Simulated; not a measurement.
Neutral tin, 50 electrons, occupied as [Kr] 4d10 5s2 5p2.

All-electron calculation, scalar-relativistic Kohn-Sham, PBE, spin-polarised, spherical densities, finite nucleus; open shells are filled with parallel spins first (spin-orbit coupling, left out, can overturn this in heavy ions); Fermi nuclear charge, rms radius 4.6519 fm. Program: a radial shooting solver on a logarithmic mesh with Libxc functionals.

Energy parts (hartree):
total: -6177.06463
kinetic: 6448.97396
electron-nucleus: -14937.21542
Hartree: 2475.96801
exchange-correlation: -164.79118

Orbitals (lengths in bohr, moments of r in powers of bohr; r(max) is where P^2 peaks):
orbital  occ.  eigenvalue (hartree)   r(max)
1s up       1             -1066.181  0.01878
1s down     1             -1066.180  0.01878
2s up       1             -160.9519   0.1061
2s down     1             -160.9516   0.1061
2p up       3             -144.4910  0.08494
2p down     3             -144.4902  0.08495
3s up       1             -31.05497   0.3075
3s down     1             -31.05407   0.3076
3p up       3             -25.67509   0.3009
3p down     3             -25.67406   0.3010
3d up       5             -17.39221   0.2511
3d down     5             -17.39130   0.2511
4s up       1              -4.91647   0.7456
4s down     1              -4.91437   0.7457
4p up       3              -3.29146   0.7884
4p down     3              -3.28916   0.7885
4d up       5              -0.94647   0.8870
4d down     5              -0.94035   0.8866
5s up       1              -0.40315    2.030
5s down     1              -0.35931    1.998
5p up       2              -0.15277    2.571
5p down     0              -0.10513    2.546

The highest occupied level is 5p up at -4.157 eV. Spin moment in Bohr magnetons: 2. Summed over all electrons, <r^2> = 60.73 bohr^2, which gives a Langevin (diamagnetic) susceptibility term of -48.1 x 10^-6 cm^3/mol.

Run time: the calculation behind this took 0.27 s (wall time) on one thread (processor not recorded).
